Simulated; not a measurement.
Species: C2H6BN, SMILES `B=NCC` with one electron removed (charge 1, multiplicity 2), formula C$_{2}$H$_{6}$BN.

### Question
How many basis functions does frozen-core CCSD(T)/cc-pVTZ // B3LYP-D3(BJ)/def2-TZVP run with an electronic-structure code use, how many core orbitals are frozen, and how many electrons are correlated?

### Answer
204 basis functions and 4 frozen orbitals, which leaves 21 correlated electrons. Core time is of the order of minutes.
